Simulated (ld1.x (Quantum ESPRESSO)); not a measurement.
**Building the ultrasoft potential for Au (Z = 79) (BP86, scalar-relativistic).**

ld1.x (Quantum ESPRESSO) 7.5 was run on this input:

```
&input
   title='Au', zed=79., rel=1, dft='BP', iswitch=3,
   config='[Xe] 4f14 5d10 6s1 6p0',
   nld=4, rlderiv=3.65, eminld=-8.0, emaxld=5.0, deld=0.04
 /
 &inputp
   pseudotype=3, tm=.true., lloc=-2, rcloc=2.80,
   nlcc=.false.,
   which_augfun='PSQ', rmatch_augfun=0.50,
   file_pseudopw='Au.UPF', file_wfcaegen='ae.wfc', file_wfcncgen='nc.wfc', file_beta='beta', file_chi='chi', file_wfcusgen='us.wfc'
 /
8
6S  1  0   1.00   0.00  2.10  2.55  0.0
6S  1  0   0.00   1.10  2.10  2.55  0.0
6P  2  1   0.00   0.00  2.75  3.35  0.0
6P  2  1   0.00   0.30  2.75  3.35  0.0
5D  3  2  10.00   0.00  2.05  2.55  0.0
5D  3  2   0.00   0.55  2.05  2.55  0.0
4F  4  3  14.00   0.00  0.50  0.60  0.0
4F  4  3   0.00  -0.80  0.50  0.60  0.0
 &test
   configts(1)='4f14 5d10 6s1 6p0'
 /
```

Command:

```bash
ld1.x < Au.in > Au.out
```

The program printed (shortened: banner, matrices, multipoles, cross overlaps and the repeated all-electron block are left out):

```
[... start of the log left out ...]
     s(3P/3P) =  1.000000  <r> =   0.1851  <r2> =    0.0397  r(max) =   0.1683
     s(4S/4S) =  1.000000  <r> =   0.4070  <r2> =    0.1869  r(max) =   0.3841
     s(4P/4P) =  1.000000  <r> =   0.4335  <r2> =    0.2136  r(max) =   0.4038
     s(3D/3D) =  1.000000  <r> =   0.1677  <r2> =    0.0329  r(max) =   0.1378
     s(5S/5S) =  1.000000  <r> =   0.9266  <r2> =    0.9635  r(max) =   0.8441
     s(5P/5P) =  1.000000  <r> =   1.0727  <r2> =    1.3030  r(max) =   0.9565
     s(4D/4D) =  1.000000  <r> =   0.4584  <r2> =    0.2428  r(max) =   0.4088
     s(4F/4F) =  1.000000  <r> =   0.4986  <r2> =    0.3015  r(max) =   0.3746
     s(5D/5D) =  1.000000  <r> =   1.6206  <r2> =    3.1877  r(max) =   1.2129
     s(6S/6S) =  1.000000  <r> =   2.8435  <r2> =    9.3185  r(max) =   2.3234
     s(6P/6P) =  1.000000  <r> =   4.9849  <r2> =   30.6668  r(max) =   3.5539

     ------------------------ End of All-electron run ------------------------

     --------------------- Generating US pseudopotential ---------------------

      Generating local potential from pseudized AE potential:
      Matching radius rcloc =   2.8000
      Enforcing V''(0)=0 (lloc=-2)

      Local pseudo, rcloc= 2.803 Estimated cut-off energy=     4.15 Ry
      Wfc-us  6S rcutus= 2.536  Estimated cut-off energy=     7.12 Ry
      Wfc-us  6S rcutus= 2.536  Estimated cut-off energy=    10.54 Ry
      Wfc-us  6P rcutus= 3.339  Estimated cut-off energy=     6.66 Ry
      Wfc-us  6P rcutus= 3.339  Estimated cut-off energy=     7.33 Ry
      Wfc-us  5D rcutus= 2.536  Estimated cut-off energy=    18.49 Ry
      Wfc-us  5D rcutus= 2.536  Estimated cut-off energy=    32.55 Ry
      Wfc-us  4F rcutus= 0.595  Estimated cut-off energy=   444.81 Ry
      Wfc-us  4F rcutus= 0.595  Estimated cut-off energy=   476.30 Ry

 %%%%%%%%%%%%%%%%%%%%%%%%%%%%%%%%%%%%%%%%%%%%%%%%%%%%%%%%%%%%%%%%%%%%%%%%%%%%%%
     Error in routine compute_chi (1):
     phi_in too large before r_c
 %%%%%%%%%%%%%%%%%%%%%%%%%%%%%%%%%%%%%%%%%%%%%%%%%%%%%%%%%%%%%%%%%%%%%%%%%%%%%%

     stopping ...
```

The run stopped because the pseudo-wave handed to the routine for χ is out of range inside the radius.

The run took about 0.21 s on one core of a shared server CPU.
